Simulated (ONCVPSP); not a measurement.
Building the ONCV potential for Yb (Z = 70) (PBEsol, non-relativistic).

Input for ONCVPSP 4.0.1:

```
# ATOM AND REFERENCE CONFIGURATION
# atsym  z   nc   nv     iexc    psfile
  Yb 70.00    9    4  -116133      upf
#
#   n    l    f
    1    0    2.00
    2    0    2.00
    2    1    6.00
    3    0    2.00
    3    1    6.00
    3    2   10.00
    4    0    2.00
    4    1    6.00
    4    2   10.00
    4    3   14.00
    5    0    2.00
    5    1    6.00
    6    0    2.00
#
# PSEUDOPOTENTIAL AND OPTIMIZATION
# lmax
    3
#
#   l,   rc,      ep,       ncon, nbas, qcut
    0    2.20    0.00    4    8    4.50
    1    2.15    0.00    4    8    5.10
    2    2.35    0.26    4    6    4.30
    3    1.10    0.00    4    9   14.10
#
# LOCAL POTENTIAL
# lloc, lpopt,  rc(5),   dvloc0
    4    5    0.85    0.00
#
# VANDERBILT-KLEINMAN-BYLANDER PROJECTORs
# l, nproj, debl
    0    2    0.80
    1    2    2.40
    2    2    2.40
    3    2    3.10
#
# MODEL CORE CHARGE
# icmod, fcfact, rcfact
    3    4.75    1.45
#
# LOG DERIVATIVE ANALYSIS
# epsh1, epsh2, depsh
   -3.00    5.00    0.02
#
# OUTPUT GRID
# rlmax, drl
    6.00    0.01
#
# TEST CONFIGURATIONS
# ncnf
    4
# nvcnf
#   n    l    f
    4
    4    3   14.00
    5    0    2.00
    5    1    6.00
    6    0    1.00
#
    4
    4    3   14.00
    5    0    2.00
    5    1    6.00
    6    0    0.00
#
    4
    4    3   13.00
    5    0    2.00
    5    1    6.00
    6    0    0.00
#
    5
    4    3   14.00
    5    0    2.00
    5    1    6.00
    6    0    0.00
    6    1    2.00
#
```

Command:

```bash
oncvpspnr.x < Yb.dat > Yb.out
```

Output (shortened: citation, most of the input echo, consistency checks and plot data are left out):

```
ONCVPSP  (Optimized Norm-Conservinng Vanderbilt PSeudopotential)
scalar-relativistic version 4.0.1

test_data: must have ncon+3 <= nbas <= ncon+5, l=   2
 for nproj=2
ERROR: test_data found   1 ERROR; stopping
```

oncvpspnr.x prints “scalar-relativistic version” in its banner although the run is non-relativistic.

The run stopped because the input breaks a rule of the program on the basis size: nbas must lie between ncon + 3 and ncon + 5.

The run took about 0.01 s on one core of a shared server CPU.
